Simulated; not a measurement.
# Ligand exchange: Cd(CH3)F + Al(CH3)2(OH) → Cd(CH3)(OH) + Al(CH3)2F

Species: Cd(CH3)F, singlet; Al(CH3)2(OH), singlet; Cd(CH3)(OH), singlet; Al(CH3)2F, singlet. The partners trade F for OH: Cd–F and Al–OH bonds give way to Cd–OH and Al–F.

Shapes, held fixed at every level: PBE0-D4/def2-TZVP. Programs: an electronic-structure code. Electronic energies: no zero-point or thermal term.

Estimate ΔE of this reaction.

The highest level, CCSD(T)/def2-TZVPP, gives ΔE = -15.7 kJ/mol; the levels span -15.7 to -9.4. The column of differences is taken from that level and isn't an error. No measured value is set beside it here. For atoms past krypton def2 sets carry core potentials with scalar relativity. Outer-core shells of Cd are correlated in most correlated rows, in sets that cover them unevenly.

```json
{"level": "SPW92/def2-TZVPP", "kind": "LDA", "ΔE (kJ/mol)": "-13.7", "less CCSD(T)/def2-TZVPP": "+2.0"}
{"level": "r2SCAN-D4/def2-TZVPP", "kind": "meta-GGA", "ΔE (kJ/mol)": "-9.4", "less CCSD(T)/def2-TZVPP": "+6.3"}
{"level": "B3LYP-D4/def2-TZVPP", "kind": "global hybrid", "ΔE (kJ/mol)": "-9.4", "less CCSD(T)/def2-TZVPP": "+6.3"}
{"level": "PBE0-D4/def2-TZVPP", "kind": "global hybrid", "ΔE (kJ/mol)": "-10.0", "less CCSD(T)/def2-TZVPP": "+5.7"}
{"level": "CCSD(T)/def2-SVP", "kind": "coupled cluster or CI", "ΔE (kJ/mol)": "-13.8", "less CCSD(T)/def2-TZVPP": "+1.9"}
{"level": "CCSD/def2-TZVPP", "kind": "coupled cluster or CI", "ΔE (kJ/mol)": "-14.3", "less CCSD(T)/def2-TZVPP": "+1.4"}
{"level": "CCSD(T)/def2-TZVPP", "kind": "coupled cluster or CI", "ΔE (kJ/mol)": "-15.7", "less CCSD(T)/def2-TZVPP": "0.0"}
```

Run times: 25 timed runs behind this (inputs of 6 to 11 atoms) needed 0.65 s to 3.5 min of wall time each (median 4 s), on 2 to 4 threads of Arm Neoverse V2 (where recorded). Of these: PBE0-D4/def2-TZVPP single point (4 runs), 1.2 to 6.5 s each; CCSD(T)/def2-TZVPP single point (4 runs), 56 s to 3.5 min each. Each time covers all that its run computed. Some hosts were shared, so the times are rough. The program was a development build.
